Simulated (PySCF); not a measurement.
Geometry:
| atom | x (Å) | y (Å) | z (Å) |
| --- | --- | --- | --- |
| Ru1 | -0.527 | 0.003 | -0.531 |
| Si2 | -0.399 | -0.013 | 1.969 |
| H3 | 0.160 | -1.301 | 2.490 |
| H4 | -1.745 | 0.164 | 2.602 |
| H5 | 0.477 | 1.083 | 2.493 |
| C6 | -0.347 | 0.014 | -2.465 |
| O7 | -0.220 | 0.022 | -3.596 |
| Si8 | 1.971 | 0.006 | -0.360 |
| H9 | 2.486 | 1.256 | 0.281 |
| H10 | 2.626 | -0.097 | -1.704 |
| H11 | 2.476 | -1.142 | 0.459 |
| C12 | -2.463 | 0.001 | -0.380 |
| O13 | -3.596 | -0.001 | -0.266 |
| C14 | -0.314 | 1.905 | -0.301 |
| O15 | -0.162 | 3.021 | -0.133 |
| C16 | -0.307 | -1.902 | -0.325 |
| O17 | -0.144 | -3.019 | -0.174 |

- σ from GIAO-PBE0/pcSseg-1 (def2-TZVP on Ru)
- PBE0-D3(BJ)/def2-SVP geometry
- code: PySCF
- one computed conformer, fast rotation and ring inversion assumed for equivalent nuclei, scalar relativity only through the core potential, gas phase

Scale: TMS for ¹³C (184.41 ppm) and ¹H (31.27 ppm) and ²⁹Si (351.99 ppm); ¹⁷O (334.56 ppm) against H2O (reference shieldings calculated alike).

```
              atoms  nucleus  count  δ (ppm)
H3/H4/H5/H9/H10/H11       ¹H      6     3.63
             O7/O13      ¹⁷O      2    422.5
            O15/O17      ¹⁷O      2    420.7
            Si2/Si8     ²⁹Si      2        ?
            C14/C16      ¹³C      2    217.4
             C6/C12      ¹³C      2        ?
```

**Question.** Complete the table.

**Answer.** 
- C6/C12: 214.0 ppm, carbon bonded to O, Ru
- Si2/Si8: -73.9 ppm, silicon bonded to Ru, 3 H

Ru is described by an effective core potential, so it has no shielding of its own here; spin–orbit effects on the atoms bonded to it, which can be large, are absent, and the values of these neighbours are rough. Shifts are as computed, not scaled to solution data. Of 1211 compounds with measured shifts, 218 miss one by over three times the rms of a fit or turn the order of signals round; such compounds aren't used in these exercises. Unscaled 17O shifts of doubly bonded oxygen tend to come out too high, by tens of ppm or more. Experimental scales use liquid or dissolved standards, which lie at an offset from isolated H2O (liquid H2O: subtract about 36 ppm).

Time and hardware: the PBE0/pcSseg-1 Ru:def2-TZVP NMR shielding run behind this (17 atoms in its input) took 1.8 min of wall time on one thread of Arm Neoverse V2, with a peak memory of 1.5 GiB. The host was shared, so the time is rough.
